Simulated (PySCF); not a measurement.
Species: C₄HF₃.
SMILES with atom numbers: `[CH:1]#[C:2][C:3]([F:4])=[C:5]([F:6])[F:7]` (hydrogens: H8 on C1)

Method used: PBE0-D3(BJ)/def2-SVP geometry optimisation, gas phase in PySCF.

Q: What internal coordinates does the optimisation give?

A: 
```tsv
bond	length (Å)	order
C1≡C2	1.213	triple
C2–C3	1.414	single
C3–F4	1.335	single
C3=C5	1.342	double
C5–F6	1.303	single
C5–F7	1.301	single
C1–H8	1.075	single
```

Orders are formal, as drawn. A selection of angles:
```tsv
angle	degrees
C2–C1–H8	179.9
C1–C2–C3	180.0
C2–C3–F4	118.2
C2–C3–C5	123.5
F4–C3–C5	118.3
C3–C5–F6	123.4
C3–C5–F7	123.9
F6–C5–F7	112.7
```

Torsions: C2–C3–C5–F6 0° (synperiplanar).

The C–C distances run from 1.213 Å (C1≡C2, drawn triple) to 1.414 Å (C2–C3, drawn single), a spread of 0.201 Å. The C–F distances run from 1.301 Å (C5–F7, drawn single) to 1.335 Å (C3–F4, drawn single), a spread of 0.034 Å. The 7 heavy atoms lie in one plane (0.001 Å rms).

Point group: Cs (tolerance 0.08 Å). Not checked by PBE0-D3(BJ)/def2-SVP frequencies.

The PBE0-D3(BJ)/def2-SVP geometry optimisation behind this (8 atoms in its input) took 44 s on one thread (processor not recorded).
